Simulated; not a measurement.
Reactions of AlH₉OSi₃, SMILES `[AlH2][SiH]([SiH3])O[SiH3]`.

Program: an electronic-structure code. Geometries: PBE0-D4/def2-TZVP. ΔE: electronic, gas phase. CCSD(T)/CBS is the MP2 limit (def2-TZVPP, def2-QZVPP) plus CCSD(T) − MP2 in def2-TZVPP, frozen cores. This one scheme is used for every species. def2 core potentials past Kr. For Br, Cd outer-core shells are correlated without core-valence functions, which leaves a few kJ/mol of doubt a bond. Scalar relativity is left out up to krypton. Each species was taken in one conformer, which may not be the lowest.

```tsv
reaction	CCSD/CBS(def2) (kJ/mol)
`[AlH2][SiH]([SiH3])O[SiH3]` + H₂ → `[AlH2][SiH2]O[SiH3]` + SiH₄	-23
`[AlH2][SiH]([SiH3])O[SiH3]` + NH₃ → `N[SiH]([AlH2])[SiH3]` + `O[SiH3]`	65
`[AlH2][SiH]([SiH3])O[SiH3]` + `N=C=CO` → `N=C=C[O][AlH2]` + `[SiH3]O[SiH2][SiH3]`	-149
`[AlH2][SiH]([SiH3])O[SiH3]` + `[OH][Cd][Br]` → `[SiH3][O][Cd][Br]` + `[AlH2][SiH2]O[SiH3]`	-107
`[AlH2][SiH]([SiH3])O[SiH3]` + `OBCl` → `[SiH3]OBCl` + `[AlH2][SiH2]O[SiH3]`	-86
`[AlH2][SiH]([SiH3])O[SiH3]` + HCl → `[AlH2][SiH]([SiH3])Cl` + `O[SiH3]`	-2
`[AlH2][SiH]([SiH3])O[SiH3]` + `O[SiH](O)Br` → `O[SiH](Br)[O][AlH2]` + `[SiH3]O[SiH2][SiH3]`	-173
```

Task: Give the CCSD(T)/CBS values in the same order. (Estimate.)

Result: the program gave: -17, 64, -146, -102, -81, -3, -169 kJ/mol.

Largest T1 diagnostic: 0.015, for `N=C=C[O][AlH2]`.

Wall-clock times of runs on species here (2 to 14 atoms): PBE0-D4/def2-TZVPP single point (18 runs), 0.05 to 6.5 s each; PBE0-D4/def2-TZVP vibrational analysis (15 runs), 0.15 s to 4.3 min each. They ran on 2 to 4 threads of various AMD EPYC, Arm Neoverse and Intel Xeon processors (where recorded). Some hosts were shared, and the program was a development build.
